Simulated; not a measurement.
H9NSi3, charge +2, singlet, at a GFN2-xTB geometry of the parent state (a state made from the parent by changing its charge); HF/STO-3G.

Here is a job for the program.
Input:
```yaml
crystal:
  periodic: [false, false, false]
  atoms:
    - {symbol: Si, position_ang: [0.28868750, 1.64583193, 0.48110053]}
    - {symbol: N, position_ang: [0.02367157, 0.03080070, -0.12298382]}
    - {symbol: Si, position_ang: [-1.60649102, -0.51260279, -0.42424747]}
    - {symbol: Si, position_ang: [1.31079720, -1.14234554, -0.02045228]}
    - {symbol: H, position_ang: [-0.67254000, 2.52656514, -0.17917269]}
    - {symbol: H, position_ang: [0.09677589, 1.68935227, 1.93547175]}
    - {symbol: H, position_ang: [1.65958549, 2.02313901, 0.14362745]}
    - {symbol: H, position_ang: [-2.35105454, 0.61489084, -0.98101789]}
    - {symbol: H, position_ang: [-1.53396418, -1.61402151, -1.38196699]}
    - {symbol: H, position_ang: [-2.23591029, -0.96736359, 0.82112143]}
    - {symbol: H, position_ang: [1.35484269, -1.74248435, 1.31813396]}
    - {symbol: H, position_ang: [1.04980862, -2.17176969, -1.02433519]}
    - {symbol: H, position_ang: [2.56484375, -0.44628347, -0.30058594]}
basis:
  gaussian:
    orbitals: STO-3G
hamiltonian:
  xc: hf
total_charge: 2
```

Q: Predict the main parts of the log of this run.

A: 
```
Functional definition: HF
478 factors; integrals over basis functions are off by at most 2.8e-5 eV
mean field evaluation 1: about -24896.5964 eV, gradient 2.8e1 eV
mean field evaluation 2: about -24896.6586 eV, gradient 2.8e1 eV
mean field evaluation 4: about -24900.5373 eV, gradient 6.8e0 eV
mean field evaluation 8: about -24900.9128 eV, gradient 1.1e-5 eV
mean field evaluation 16: about -24889.8082 eV, gradient 4.2e1 eV
mean field -24900.91148166 eV, -915.0916185069 hartree, gradient 3.3e-5 eV, S^2 0.000000; 0 other end points of the search recorded, 0 dependent functions left out
reference -24900.91148166 eV, -915.0916185069 hartree; 28, 28 occupied and 13, 13 virtual orbitals, 478 factors
Total energy: -24900.91148166 eV, -915.0916185069 hartree
```
